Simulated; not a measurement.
Results of a calculation; reference values are marked as such.
Neutral moscovium, configuration [Rn] 5f14 6d10 7s2 7p3 (a chosen configuration; the ground configuration is not known).

Code: a radial shooting solver on a logarithmic mesh with Libxc functionals. Model: non-relativistic Kohn-Sham, PBE, spin-polarised, spherical densities, point nucleus; open shells are filled with parallel spins first (spin-orbit coupling, left out, can overturn this in heavy ions); relativity is left out, which matters for an element this heavy.

Energy parts (eV):
| part | energy |
|---|---|
| total | -1186131.40 |
| kinetic | 1185944.02 |
| electron-nucleus | -2808868.01 |
| Hartree | 453822.58 |
| exchange-correlation | -17030.00 |

Orbitals (lengths in bohr, moments of r in powers of bohr; r(90%) holds 90 % of the orbital's charge):
1s up: occ. 1; eigenvalue (eV) -159668.8; <1/r> 114.4; r(90%) 0.0233
1s down: occ. 1; eigenvalue (eV) -159668.8; <1/r> 114.4; r(90%) 0.0233
2s up: occ. 1; eigenvalue (eV) -28992.52; <1/r> 27.39; r(90%) 0.0833
2s down: occ. 1; eigenvalue (eV) -28992.52; <1/r> 27.39; r(90%) 0.0833
2p up: occ. 3; eigenvalue (eV) -28253.06; <1/r> 27.45; r(90%) 0.0738
2p down: occ. 3; eigenvalue (eV) -28253.05; <1/r> 27.45; r(90%) 0.0738
3s up: occ. 1; eigenvalue (eV) -7892.757; <1/r> 11.00; r(90%) 0.194
3s down: occ. 1; eigenvalue (eV) -7892.748; <1/r> 11.00; r(90%) 0.194
3p up: occ. 3; eigenvalue (eV) -7512.942; <1/r> 10.98; r(90%) 0.187
3p down: occ. 3; eigenvalue (eV) -7512.929; <1/r> 10.98; r(90%) 0.187
3d up: occ. 5; eigenvalue (eV) -6802.619; <1/r> 10.95; r(90%) 0.166
3d down: occ. 5; eigenvalue (eV) -6802.607; <1/r> 10.95; r(90%) 0.166
4s up: occ. 1; eigenvalue (eV) -2270.235; <1/r> 5.203; r(90%) 0.388
4s down: occ. 1; eigenvalue (eV) -2270.219; <1/r> 5.203; r(90%) 0.388
4p up: occ. 3; eigenvalue (eV) -2081.445; <1/r> 5.140; r(90%) 0.388
4p down: occ. 3; eigenvalue (eV) -2081.428; <1/r> 5.140; r(90%) 0.388
4d up: occ. 5; eigenvalue (eV) -1726.092; <1/r> 5.020; r(90%) 0.383
4d down: occ. 5; eigenvalue (eV) -1726.075; <1/r> 5.020; r(90%) 0.383
4f up: occ. 7; eigenvalue (eV) -1224.490; <1/r> 4.851; r(90%) 0.362
4f down: occ. 7; eigenvalue (eV) -1224.474; <1/r> 4.851; r(90%) 0.362
5s up: occ. 1; eigenvalue (eV) -578.5671; <1/r> 2.593; r(90%) 0.744
5s down: occ. 1; eigenvalue (eV) -578.5365; <1/r> 2.593; r(90%) 0.744
5p up: occ. 3; eigenvalue (eV) -494.5141; <1/r> 2.514; r(90%) 0.764
5p down: occ. 3; eigenvalue (eV) -494.4817; <1/r> 2.514; r(90%) 0.764
5d up: occ. 5; eigenvalue (eV) -340.9435; <1/r> 2.347; r(90%) 0.814
5d down: occ. 5; eigenvalue (eV) -340.9067; <1/r> 2.347; r(90%) 0.813
5f up: occ. 7; eigenvalue (eV) -141.7263; <1/r> 2.040; r(90%) 0.937
5f down: occ. 7; eigenvalue (eV) -141.6777; <1/r> 2.040; r(90%) 0.937
6s up: occ. 1; eigenvalue (eV) -104.8824; <1/r> 1.207; r(90%) 1.52
6s down: occ. 1; eigenvalue (eV) -104.7906; <1/r> 1.207; r(90%) 1.52
6p up: occ. 3; eigenvalue (eV) -75.5718; <1/r> 1.118; r(90%) 1.65
6p down: occ. 3; eigenvalue (eV) -75.4716; <1/r> 1.119; r(90%) 1.65
6d up: occ. 5; eigenvalue (eV) -28.1889; <1/r> 0.9049; r(90%) 2.09
6d down: occ. 5; eigenvalue (eV) -27.9504; <1/r> 0.9101; r(90%) 2.06
7s up: occ. 1; eigenvalue (eV) -10.6911; <1/r> 0.4549; r(90%) 3.95
7s down: occ. 1; eigenvalue (eV) -9.1815; <1/r> 0.4619; r(90%) 3.94
7p up: occ. 3; eigenvalue (eV) -5.0902; <1/r> 0.3704; r(90%) 4.93
7p down: occ. 0; eigenvalue (eV) -3.4933; <1/r> 0.3666; r(90%) 5.11

The highest occupied level is 7p up at -5.090 eV. Virial ratio -V/T = 2.00016. The electron density at the nucleus is 1.106e+06 e/bohr^3. The spin density at the nucleus is -1.958 e/bohr^3 (1s -0.079, 2s 0.012, 3s 0.022, 4s 0.004, 5s 0.008, 6s 0.044, 7s -1.970). Spin moment in Bohr magnetons: 3. The density falls to 0.001 e/bohr^3 at r = 5.08 bohr.

Cost: the run behind this took 0.26 s of wall time on one thread (processor not recorded).
